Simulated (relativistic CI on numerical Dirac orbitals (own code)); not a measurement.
**Inner-shell lines of Ds LXXXVII**

Method of calculation: Dirac-Coulomb-Breit CI, KLI orbitals optimised for each configuration, model QED, unscaled Slater integrals (own radial code, finite nucleus).

CI space (outside the closed core 1s2 2p6 3s2 3p6): 2s²3d⁶, 2s3d⁶4p. Levels of other configurations are missing.

The table holds the strongest lines. The upper levels have an inner-shell vacancy. Auger decay, open to those above the ionisation limit, is not computed, and radiative decays to configurations outside the model are missing too. Absolute energies can be off by a few tenths of a per cent, so close lines can change order. LS names give the leading component, which can be well under half, for lower levels too. Brackets number the levels in order of energy.

```tsv
E (eV)	Upper	Lower	A (s⁻¹)	gA (s⁻¹)
35844.0	2s3d⁶4p ³G°5 [36]	2s²3d⁶ ³F4 [1]	9.68e+14	1.06e+16
35850.2	2s3d⁶4p ³D°3 [37]	2s²3d⁶ ³P2 [2]	9.72e+14	6.80e+15
35855.6	2s3d⁶4p ³H°6 [50]	2s²3d⁶ ³G5 [7]	6.37e+14	8.28e+15
35856.5	2s3d⁶4p ³I°7 [49]	2s²3d⁶ ³H6 [6]	9.73e+14	1.46e+16
35858.5	2s3d⁶4p ⁵F°5 [47]	2s²3d⁶ ⁵D4 [4]	8.69e+14	9.56e+15
35863.2	2s3d⁶4p ³G°5 [74]	2s²3d⁶ ¹G4 [12]	9.56e+14	1.05e+16
35865.4	2s3d⁶4p ³F°4 [61]	2s²3d⁶ ³D3 [10]	8.60e+14	7.74e+15
35871.9	2s3d⁶4p ³D°3 [39]	2s²3d⁶ ³F4 [1]	9.70e+14	6.79e+15
35873.5	2s3d⁶4p ³H°6 [95]	2s²3d⁶ ³H5 [19]	8.51e+14	1.11e+16
35873.7	2s3d⁶4p ³I°7 [96]	2s²3d⁶ ¹I6 [21]	9.75e+14	1.46e+16
35875.2	2s3d⁶4p ⁵F°5 [93]	2s²3d⁶ ³H4 [18]	7.99e+14	8.79e+15
35877.8	2s3d⁶4p ³H°5 [109]	2s²3d⁶ ¹G4 [23]	7.33e+14	8.06e+15
35877.9	2s3d⁶4p ³G°5 [141]	2s²3d⁶ ³F4 [27]	9.70e+14	1.07e+16
35884.8	2s3d⁶4p ³F°3 [154]	2s²3d⁶ ¹D2 [28]	9.71e+14	6.80e+15
35891.7	2s3d⁶4p ³F°4 [67]	2s²3d⁶ ³G5 [7]	8.21e+14	7.39e+15
35895.6	2s3d⁶4p ³G°5 [174]	2s²3d⁶ ¹G4 [31]	9.72e+14	1.07e+16
35904.0	2s3d⁶4p ³D°3 [151]	2s²3d⁶ ³F4 [27]	9.77e+14	6.84e+15
35909.5	2s3d⁶4p ¹H°5 [125]	2s²3d⁶ ¹I6 [21]	7.66e+14	8.42e+15
36842.0	2s3d⁶4p ³I°7 [202]	2s²3d⁶ ³H6 [6]	4.86e+14	7.30e+15
36855.3	2s3d⁶4p ³I°7 [304]	2s²3d⁶ ¹I6 [21]	4.72e+14	7.07e+15
```

Time and hardware: the calculation behind this took 1.1 s (wall time) on one thread (processor not recorded).
